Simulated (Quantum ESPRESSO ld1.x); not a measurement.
Values are calculated unless marked as measured or tabulated.
Question: These are the eigenvalues of the occupied orbitals of an atom or ion with whole-number occupations (hartree). Code: ld1.x of Quantum ESPRESSO 7.5. Model: Dirac Kohn-Sham, LDA (Slater exchange, Perdew-Zunger correlation), spin-unpolarised, spherical densities, point nucleus.

1s1/2: -4603.12
2s1/2: -870.620
2p1/2: -840.302
2p3/2: -675.138
3s1/2: -222.315
3p1/2: -208.556
3p3/2: -170.179
3d3/2: -148.698
3d5/2: -141.057
4s1/2: -57.9754
4p1/2: -51.7288
4p3/2: -41.5506
4d3/2: -31.6992
4d5/2: -29.8490
4f5/2: -16.8688
4f7/2: -16.3733
5s1/2: -13.3866
5p1/2: -10.8990
5p3/2: -8.37858
5d3/2: -4.75281
5d5/2: -4.37761
6s1/2: -2.29592
6p1/2: -1.56265
6p3/2: -1.14878
5f5/2: -0.55216
7s1/2: -0.41099
7p1/2: -0.27194

Which element is it, and in what charge state? The configuration may be excited. Open shells, if any, fill j = l - 1/2 first.

Answer: Z = 95, americium, charge +1: Am+ in [Rn] 5f6 7s1 7p1. The list shows which subshells hold electrons but not how many an open one holds; the 1s level, -4603.1 hartree, gives Z - s = 95.9 by -(Z - s)^2/2, which with screening and relativity narrows Z to a few neighbours, and the depths of the outer levels then fix element, charge and occupations together.

Run time: the calculation behind this took 1 s of wall time on one thread (processor not recorded).
